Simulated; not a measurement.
Results of a calculation; reference values are marked as such.
Q: Hs, configuration [Rn] 5f14 6d5 7s2 7f1 (not the ground configuration). Level of theory: Dirac Kohn-Sham, PBE, spin-unpolarised, spherical densities, point nucleus; open shells fill j = l - 1/2 first (a radial shooting solver on a logarithmic mesh with Libxc functionals). Some entries of the table are withheld. Estimate them.

| orbital | occ. | eigenvalue (hartree) | <r^2> (bohr^2) |
|---|---|---|---|
| 1s1/2 | 2 | -6412.917 | 0.0001581 |
| 2s1/2 | 2 | -1280.314 | 0.002267 |
| 2p1/2 | 2 | -1238.813 | 0.001494 |
| 2p3/2 | 4 | -912.9561 | 0.002648 |
| 3s1/2 | 2 | -339.2651 | 0.01492 |
| 3p1/2 | 2 | -320.8217 | 0.01317 |
| 3p3/2 | 4 | -242.6522 | 0.01917 |
| 3d3/2 | 4 | (1) | 0.01409 |
| 3d5/2 | 6 | (2) | 0.01562 |
| 4s1/2 | 2 | -94.84750 | 0.06739 |
| 4p1/2 | 2 | -86.25264 | 0.06600 |
| 4p3/2 | 4 | -64.31569 | 0.09056 |
| 4d3/2 | 4 | -51.60056 | 0.08660 |
| 4d5/2 | 6 | -47.94186 | 0.09371 |
| 4f5/2 | 6 | -31.21669 | 0.08152 |
| 4f7/2 | 8 | -30.15756 | 0.08468 |
| 5s1/2 | 2 | -23.71364 | 0.2653 |
| 5p1/2 | 2 | -20.02845 | 0.2787 |
| 5p3/2 | 4 | -13.95177 | 0.3810 |
| 5d3/2 | 4 | -8.77227 | (3) |
| 5d5/2 | 6 | -7.90006 | (4) |
| 6s1/2 | 2 | -4.13577 | 1.172 |
| 6p1/2 | 2 | -2.91126 | 1.386 |
| 5f5/2 | 6 | -1.93128 | 0.7406 |
| 6p3/2 | 4 | -1.78572 | 2.084 |
| 5f7/2 | 8 | -1.76654 | 0.7809 |
| 7s1/2 | 2 | -0.52639 | 7.684 |
| 6d3/2 | 4 | -0.50423 | (5) |
| 6d5/2 | 1 | -0.42766 | (6) |
| 7f5/2 | 1 | -0.01346 | 944.0 |
| 7f7/2 | 0 | -0.01346 | 943.7 |

A: 
(1) 3d3/2 eigenvalue (hartree): -216.2033
(2) 3d5/2 eigenvalue (hartree): -202.3089
(3) 5d3/2 <r^2> (bohr^2): 0.4398
(4) 5d5/2 <r^2> (bohr^2): 0.4779
(5) 6d3/2 <r^2> (bohr^2): 4.188
(6) 6d5/2 <r^2> (bohr^2): 4.866

Run time: the calculation behind this took 0.32 s of wall time on one thread (processor not recorded).
